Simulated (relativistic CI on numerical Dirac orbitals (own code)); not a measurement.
Magnetism of Es²⁺, 5f11, in a crystal field

Calculated by Dirac-Coulomb-Breit CI, separate exchange-only KLI orbitals for each configuration, a model potential for QED, one configuration in a parametric crystal field, unscaled Slater integrals (own radial code). With so little scaling, terms lie 10 to 35 % too far apart, which can change the order of excited levels.

Field parameters in Wybourne normalisation; cubic f-shell fields have B⁴₄ = √(5/14) B⁴₀ and B⁶₄ = −√(7/2) B⁶₀. The field is a parameter set, without covalency.

S is read from ⟨S²⟩ = S(S + 1).

Powder χT (cm³ K mol⁻¹) by Van Vleck's formula, with temperature-independent terms:

```tsv
Field	2 K	5 K	10 K	20 K	50 K	100 K	200 K	300 K
D3h, B20 = 420, B40 = -1330, B60 = -740, B66 = -400 cm⁻¹	5.11	5.56	6.37	7.7	9.52	10.5	11	11.1
Oh, B40 = -2300, B60 = 190 cm⁻¹	3.8	4.53	5.73	7.76	9.85	10.5	10.9	11.1
Oh, B40 = 4410, B60 = 1330 cm⁻¹	4.39	4.49	4.65	4.99	5.98	7.47	9.28	10.1
Oh, B40 = 2470, B60 = 790 cm⁻¹	4.41	4.57	4.83	5.36	6.9	8.72	10.2	10.7
Oh, B40 = -2340, B60 = 870 cm⁻¹	4.45	4.67	5.04	5.77	7.82	9.45	10.3	10.6
Oh, B40 = 2860, B60 = 370 cm⁻¹	7.43	7.62	7.94	8.5	9.64	10.4	10.8	11
```

Problem. For Oh, B40 = 2860, B60 = 370 cm⁻¹: what effective moment follows at 300 K?

Solution. μ_eff = √(8χT) = 9.38 μB. The LS value g√(J(J + 1)) of the free ion's 4I°_15/2 level is 9.58 μB.
